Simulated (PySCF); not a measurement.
# Electron correlation in Tl⁺ (thallium, charge +1)

[Xe] 4f14 5d10 6s1 6p1, high-spin 3P determinant (an excited configuration). All numbers are calculated (PySCF 2.14, scalar relativity through the core potential, in aug-cc-pVTZ-PP with one added diffuse shell each of d, f type with ECP60MDF (6s5p5d3f, 67 functions)). Frozen: 5s2 5p6 5d10; 2 electrons correlated.

With two correlated electrons CCSD is exact within the correlated space (frozen core and kept virtual orbitals).

```tsv
level	correlation energy (mhartree)
CCSD	-3.08
```

Diagnostics: T1 = 0.0027, D1 = 0.0038, largest double amplitude 0.024.

Task: Is a single reference adequate?

Result: Yes, within this model without spin-orbit coupling: T1 lies below 0.03 and no double amplitude reaches 0.07.
